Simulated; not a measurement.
All-electron atom: Es I in [Rn] 5f(up 6.625, down 4.375) 7s2 (fractional occupations, a model configuration). Calculated with a radial shooting solver on a logarithmic mesh with Libxc functionals: scalar-relativistic Kohn-Sham, PBEsol, spin-polarised, spherical densities, point nucleus.

Normalised radial functions P(r) = r R(r), r in bohr:

```
   r/bohr * 6p down (the largest magnitude, 0.91, reaches the edge; | marks zero)
 0.001571                             *
 0.002163                             *
 0.002979                             *
 0.004102                             |*
 0.005649                             |*
 0.007842                             | *
   0.0108                             |  *
  0.01487                             |   *
  0.02048                             |    *
  0.02821                             |    *
  0.03916                             |   *
  0.05392                             *
  0.07426                        *    |
   0.1023                      *      |
   0.1408                           * |
   0.1955                             |      *
   0.2692                             |        *
   0.3708                          *  |
   0.5106               *             |
   0.7031                       *     |
   0.9683                             |              *
    1.344                             |                          *
    1.851                             |                      *
    2.549                             |           *
    3.511                             |   *
    4.835                             |*
    6.711                             *
    9.242                             *
    12.73                             *
```

6p down: eigenvalue -24.161 eV, 4 radial nodes at r = 0.0539, 0.153, 0.348, 0.774 bohr, <r> = 1.64 bohr, 90 % of the charge inside 2.39 bohr.

Cost: the calculation behind this needed 0.43 s on one thread (processor not recorded).
